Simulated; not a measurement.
Values are calculated unless marked as measured or tabulated.
Correlation energies from several functionals, in hartree. Species: N [He] 2s2 2p3; Cm+ [Rn] 5f7 7s2. Level of theory: non-relativistic Kohn-Sham, exchange-only B88, spin-polarised, spherical densities, point nucleus (a radial shooting solver on a logarithmic mesh with Libxc functionals). Every spin shell is full or empty, so the densities are truly spherical. Functionals are evaluated on that one density, not self-consistently.

| functional | N | Cm+ |
|---|---|---|
| PW92 | -0.42560 | -10.088 |
| VWN5 | -0.42801 | -10.128 |
| PZ | -0.42003 | -10.093 |
| Wigner | -0.26691 | -5.0560 |
| PBE | -0.17758 | -6.0093 |
| LYP | -0.19205 | -5.1876 |
| PW91 | -0.19591 | -6.4379 |
| AM05 | -0.37924 | -9.5407 |
| OP (B88) | -0.19274 | -5.0938 |

Of two timed runs behind this, the shorter took 0.15 s of wall time and the longer 0.49 s, on one thread (processor not recorded).
